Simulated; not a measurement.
At, 85 electrons, occupied as [Hg] 6p5.

All-electron calculation, scalar-relativistic Kohn-Sham, r2SCAN, spin-unpolarised, spherical densities, finite nucleus; meta-GGA in the generalised Kohn-Sham scheme; Fermi nuclear charge, rms radius 5.5391 fm; hard spherical wall at 4 bohr. Program: a radial shooting solver on a logarithmic mesh with Libxc functionals.

Energy parts (hartree):
part                       energy
total                 -22862.0718
kinetic                26105.8602
electron-nucleus      -57297.4135
Hartree                 8741.5995
exchange-correlation    -412.1181

Orbitals (lengths in bohr, moments of r in powers of bohr):
orbital,occ.,eigenvalue (hartree),<1/r>,<r^4>
1s,2,-3526.610,107.2,2.957e-07
2s,2,-640.3061,25.23,0.00004199
2p,6,-544.6020,21.86,0.00003574
3s,2,-156.4850,9.353,0.001493
3p,6,-129.2221,8.381,0.001698
3d,10,-102.5882,7.832,0.001307
4s,2,-36.92177,4.038,0.03177
4p,6,-27.95744,3.615,0.04293
4d,10,-17.91243,3.255,0.05652
4f,14,-6.94368,2.881,0.08127
5s,2,-6.70250,1.732,0.7002
5p,6,-4.12402,1.493,1.206
5d,10,-1.23342,1.163,3.555
6s,2,-0.51995,0.6656,22.09
6p,5,0.00827,0.5639,34.80
6d,0,0.69407,0.5192,51.82
5f,0,0.83640,0.5554,34.87
7s,0,1.05210,0.5748,61.25

The highest occupied level is 6p at 0.225 eV. The electron density at the nucleus is 3.805e+06 e/bohr^3 (large components only).

Run time: the run behind this took 0.19 s (wall time) on one thread (processor not recorded).
